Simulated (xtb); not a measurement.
xtb input (GFN2-xTB):

```bash
xtb mol.xyz --gfn 2 --ohess tight --chrg 0 --uhf 1
```
mol.xyz:
```
20

C      3.39179878    -0.06472461     0.14555423
C      1.99691379    -0.73452444     0.06322227
C      0.86724051     0.20130667     0.10983445
C     -0.45027028    -0.51699329     0.01693102
C     -1.67888960     0.46534396     0.08554239
C     -3.02489872    -0.26533145     0.03001060
O     -4.05236110     0.73468952     0.07170340
H      3.45551298     0.64123161    -0.70209087
H      3.45166771     0.57712289     1.05435024
H      4.14729185    -0.78515251     0.14011752
H      1.99386071    -1.34825947    -0.83910105
H      1.92319674    -1.46863234     0.89021693
H      0.93606127     0.93732892    -0.70371794
H      0.89902928     0.84384865     1.00834819
H     -0.51148267    -1.12540800    -0.86814807
H     -1.61604562     1.06541484     0.99294394
H     -1.61594298     1.17927012    -0.72227958
H     -3.11612962    -0.97348136     0.87539650
H     -3.11496081    -0.80509357    -0.93916515
H     -3.92197054     1.31276343    -0.74825547
```

End of the output:

```
   ------------------------------------------------------------------------

         :::::::::::::::::::::::::::::::::::::::::::::::::::::
         ::                  THERMODYNAMIC                  ::
         :::::::::::::::::::::::::::::::::::::::::::::::::::::
         :: total free energy         -23.318855000372 Eh   ::
         ::.................................................::
         :: total energy              -23.460447011015 Eh   ::
         :: zero point energy           0.176379786926 Eh   ::
         :: G(RRHO) w/o ZPVE           -0.034787776284 Eh   ::
         :: G(RRHO) contrib.            0.141592010643 Eh   ::
         :::::::::::::::::::::::::::::::::::::::::::::::::::::

optimized geometry written to: xtbopt.xyz

           -------------------------------------------------
          | TOTAL ENERGY              -23.460447011015 Eh   |
          | TOTAL ENTHALPY            -23.273437473083 Eh   |
          | TOTAL FREE ENERGY         -23.318855000372 Eh   |
          | GRADIENT NORM               0.000319994162 Eh/α |
          | HOMO-LUMO GAP               9.661666446852 eV   |
           -------------------------------------------------
Note: The following floating-point exceptions are signalling: IEEE_UNDERFLOW_FLAG IEEE_DENORMAL
normal termination of xtb

------------------------------------------------------------------------
------------------------------------------------------------------------
 total:
 SCF:
 ANC optimizer:
 analytical hessian:
```
